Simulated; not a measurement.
Ca, 20 electrons, occupied as [Ar] 5s2 (not the ground configuration). Method: Dirac Kohn-Sham, LDA (Slater exchange, Perdew-Wang correlation), spin-unpolarised, spherical densities, point nucleus; computed with a radial shooting solver on a logarithmic mesh with Libxc functionals.

Unscreened Slater integrals over Kohn-Sham orbitals (hartree). Large and small components are both included.

\begin{tabular}{lr}
integral & value \\ \hline
F0(5s1/2,5s1/2) & 0.10939 \\
F0(5s1/2,3p3/2) & 0.14933 \\
G1(5s1/2,3p3/2) & 0.0045995 \\
F0(5s1/2,3p1/2) & 0.14937 \\
G1(5s1/2,3p1/2) & 0.0045748 \\
F0(5s1/2,3s1/2) & 0.14995 \\
G0(5s1/2,3s1/2) & 0.0032144 \\
F0(3p3/2,3p3/2) & 0.71484 \\
F2(3p3/2,3p3/2) & 0.35781 \\
F0(3p3/2,3p1/2) & 0.71705 \\
G2(3p3/2,3p1/2) & 0.35877 \\
F0(3p3/2,3s1/2) & 0.74553 \\
G1(3p3/2,3s1/2) & 0.49393 \\
F0(3p1/2,3p1/2) & 0.71928 \\
F0(3p1/2,3s1/2) & 0.74803 \\
G1(3p1/2,3s1/2) & 0.49584 \\
F0(3s1/2,3s1/2) & 0.78048 \\
\end{tabular}

Run time: the run behind this took 0.08 s of wall time on one thread of Arm Neoverse V2. The host was shared, so the time is rough.
